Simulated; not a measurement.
Reactions of C4H12OSiZn, SMILES `[CH3][Zn][O][Si](C)(C)C`.

Computed with an electronic-structure code on PBE0-D4/def2-TZVP structures; ΔE is electronic, products minus reactants. CBS: MP2 limit from def2 TZ/QZ plus the TZ coupled-cluster correction, frozen cores. This one scheme is used for every species. Scalar relativity is left out up to krypton. Each species was taken in one conformer, which may not be the lowest. Close contacts that the SMILES don't draw, and that count in the energies: Cl···Zn 2.90 Å in `[CH3][Zn][S][Si](Cl)(Cl)Cl`.

(1) Order these by ΔE at CCSD(T)/CBS, lowest first. (Best estimate.)
A. `[CH3][Zn][O][Si](C)(C)C` + PH₃ → `[CH3][Zn][PH2]` + trimethylsilanol
B. `[CH3][Zn][O][Si](C)(C)C` + dimethylamine → `[CH3][Zn][N](C)C` + trimethylsilanol
C. `[CH3][Zn][O][Si](C)(C)C` + `S[Si](Cl)(Cl)Cl` → `[CH3][Zn][S][Si](Cl)(Cl)Cl` + trimethylsilanol

Largest T1 diagnostic: 0.014, for `[CH3][Zn][PH2]`.

## Answers

(1) C (-57.5 kJ/mol), A (+22.0 kJ/mol), B (+66.1 kJ/mol).

Wall times of runs on species here: PBE0-D4/def2-TZVP vibrational analysis (7 runs), 8.5 s to 2.3 min each. They ran on 2 to 4 threads of AMD EPYC 7R13 or Arm Neoverse V1 (where recorded), plus one NVIDIA H100 GPU for 3 of the runs. Some shared hosts and GPUs; development build.
